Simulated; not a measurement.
Species: Bk+. Configuration: [Rn] 5f9 7s1.

All-electron calculation, non-relativistic Kohn-Sham, PBE, spin-polarised, spherical densities, point nucleus; open shells are filled with parallel spins first (spin-orbit coupling, left out, can overturn this in heavy ions); relativity is left out, which matters for an element this heavy. Program: a radial shooting solver on a logarithmic mesh with Libxc functionals.

Energy parts (hartree):
| part | energy |
|---|---|
| total | -29104.5197 |
| kinetic | 29098.9685 |
| electron-nucleus | -69041.3495 |
| Hartree | 11312.9728 |
| exchange-correlation | -475.1115 |

Orbitals (lengths in bohr, moments of r in powers of bohr; <r^-3> diverges for s and p1/2):
[
 {"orbital": "1s up", "occ.": "1", "eigenvalue (hartree)": "-4120.942", "<r^2>": "0.0003244", "<r^4>": "2.647e-07", "<r>": "0.01558", "<r^-3>": "-"},
 {"orbital": "1s down", "occ.": "1", "eigenvalue (hartree)": "-4120.942", "<r^2>": "0.0003244", "<r^4>": "2.647e-07", "<r>": "0.01558", "<r^-3>": "-"},
 {"orbital": "2s up", "occ.": "1", "eigenvalue (hartree)": "-722.5189", "<r^2>": "0.004961", "<r^4>": "0.00004106", "<r>": "0.06509", "<r^-3>": "-"},
 {"orbital": "2s down", "occ.": "1", "eigenvalue (hartree)": "-722.5164", "<r^2>": "0.004961", "<r^4>": "0.00004106", "<r>": "0.06509", "<r^-3>": "-"},
 {"orbital": "2p up", "occ.": "3", "eigenvalue (hartree)": "-700.3285", "<r^2>": "0.003637", "<r^4>": "0.00002537", "<r>": "0.05485", "<r^-3>": "33200"},
 {"orbital": "2p down", "occ.": "3", "eigenvalue (hartree)": "-700.3271", "<r^2>": "0.003637", "<r^4>": "0.00002537", "<r>": "0.05485", "<r^-3>": "33200"},
 {"orbital": "3s up", "occ.": "1", "eigenvalue (hartree)": "-185.2789", "<r^2>": "0.02965", "<r^4>": "0.001299", "<r>": "0.1614", "<r^-3>": "-"},
 {"orbital": "3s down", "occ.": "1", "eigenvalue (hartree)": "-185.2470", "<r^2>": "0.02965", "<r^4>": "0.001299", "<r>": "0.1614", "<r^-3>": "-"},
 {"orbital": "3p up", "occ.": "3", "eigenvalue (hartree)": "-174.2950", "<r^2>": "0.02697", "<r^4>": "0.001120", "<r>": "0.1528", "<r^-3>": "7602"},
 {"orbital": "3p down", "occ.": "3", "eigenvalue (hartree)": "-174.2657", "<r^2>": "0.02697", "<r^4>": "0.001120", "<r>": "0.1528", "<r^-3>": "7603"},
 {"orbital": "3d up", "occ.": "5", "eigenvalue (hartree)": "-153.7718", "<r^2>": "0.02030", "<r^4>": "0.0007067", "<r>": "0.1321", "<r^-3>": "1392"},
 {"orbital": "3d down", "occ.": "5", "eigenvalue (hartree)": "-153.7503", "<r^2>": "0.02030", "<r^4>": "0.0007066", "<r>": "0.1321", "<r^-3>": "1392"},
 {"orbital": "4s up", "occ.": "1", "eigenvalue (hartree)": "-48.04489", "<r^2>": "0.1308", "<r^4>": "0.02414", "<r>": "0.3411", "<r^-3>": "-"},
 {"orbital": "4s down", "occ.": "1", "eigenvalue (hartree)": "-48.03307", "<r^2>": "0.1307", "<r^4>": "0.02412", "<r>": "0.3411", "<r^-3>": "-"},
 {"orbital": "4p up", "occ.": "3", "eigenvalue (hartree)": "-42.87748", "<r^2>": "0.1305", "<r^4>": "0.02454", "<r>": "0.3396", "<r^-3>": "2015"},
 {"orbital": "4p down", "occ.": "3", "eigenvalue (hartree)": "-42.86478", "<r^2>": "0.1304", "<r^4>": "0.02452", "<r>": "0.3395", "<r^-3>": "2015"},
 {"orbital": "4d up", "occ.": "5", "eigenvalue (hartree)": "-33.21693", "<r^2>": "0.1277", "<r^4>": "0.02478", "<r>": "0.3338", "<r^-3>": "341.3"},
 {"orbital": "4d down", "occ.": "5", "eigenvalue (hartree)": "-33.20153", "<r^2>": "0.1277", "<r^4>": "0.02474", "<r>": "0.3337", "<r^-3>": "341.2"},
 {"orbital": "4f up", "occ.": "7", "eigenvalue (hartree)": "-19.75477", "<r^2>": "0.1164", "<r^4>": "0.02341", "<r>": "0.3167", "<r^-3>": "90.57"},
 {"orbital": "4f down", "occ.": "7", "eigenvalue (hartree)": "-19.73019", "<r^2>": "0.1163", "<r^4>": "0.02335", "<r>": "0.3166", "<r^-3>": "90.56"},
 {"orbital": "5s up", "occ.": "1", "eigenvalue (hartree)": "-10.60153", "<r^2>": "0.5387", "<r^4>": "0.4049", "<r>": "0.6948", "<r^-3>": "-"},
 {"orbital": "5s down", "occ.": "1", "eigenvalue (hartree)": "-10.49734", "<r^2>": "0.5368", "<r^4>": "0.4023", "<r>": "0.6935", "<r^-3>": "-"},
 {"orbital": "5p up", "occ.": "3", "eigenvalue (hartree)": "-8.53468", "<r^2>": "0.5828", "<r^4>": "0.4825", "<r>": "0.7211", "<r^-3>": "500.2"},
 {"orbital": "5p down", "occ.": "3", "eigenvalue (hartree)": "-8.42622", "<r^2>": "0.5807", "<r^4>": "0.4795", "<r>": "0.7197", "<r^-3>": "503.4"},
 {"orbital": "5d up", "occ.": "5", "eigenvalue (hartree)": "-4.88609", "<r^2>": "0.7114", "<r^4>": "0.7584", "<r>": "0.7921", "<r^-3>": "71.52"},
 {"orbital": "5d down", "occ.": "5", "eigenvalue (hartree)": "-4.76986", "<r^2>": "0.7095", "<r^4>": "0.7567", "<r>": "0.7907", "<r^-3>": "72.02"},
 {"orbital": "6s up", "occ.": "1", "eigenvalue (hartree)": "-1.61051", "<r^2>": "2.773", "<r^4>": "11.18", "<r>": "1.575", "<r^-3>": "-"},
 {"orbital": "6s down", "occ.": "1", "eigenvalue (hartree)": "-1.53653", "<r^2>": "2.842", "<r^4>": "11.77", "<r>": "1.594", "<r^-3>": "-"},
 {"orbital": "6p up", "occ.": "3", "eigenvalue (hartree)": "-1.04714", "<r^2>": "3.577", "<r^4>": "19.44", "<r>": "1.781", "<r^-3>": "73.31"},
 {"orbital": "6p down", "occ.": "3", "eigenvalue (hartree)": "-0.98767", "<r^2>": "3.686", "<r^4>": "20.67", "<r>": "1.809", "<r^-3>": "69.39"},
 {"orbital": "5f up", "occ.": "7", "eigenvalue (hartree)": "-0.67024", "<r^2>": "1.497", "<r^4>": "4.650", "<r>": "1.111", "<r^-3>": "10.24"},
 {"orbital": "5f down", "occ.": "2", "eigenvalue (hartree)": "-0.55848", "<r^2>": "1.577", "<r^4>": "5.415", "<r>": "1.134", "<r^-3>": "10.05"},
 {"orbital": "7s up", "occ.": "1", "eigenvalue (hartree)": "-0.29569", "<r^2>": "19.87", "<r^4>": "578.7", "<r>": "4.218", "<r^-3>": "-"}
]

The highest occupied level is 7s up at -8.046 eV. For comparison, the ionisation energy in NIST's Atomic Spectra Database is 11.9 eV (semi-empirical). In exact Kohn-Sham theory the highest level is minus the ionisation energy, but local and semilocal functionals leave it too shallow, through self-interaction and a potential that decays too fast; potentials with the right tail come closer. The density falls to 0.001 e/bohr^3 at r = 4.65 bohr.

Cost: the run behind this took 0.39 s of wall time on one thread (processor not recorded).
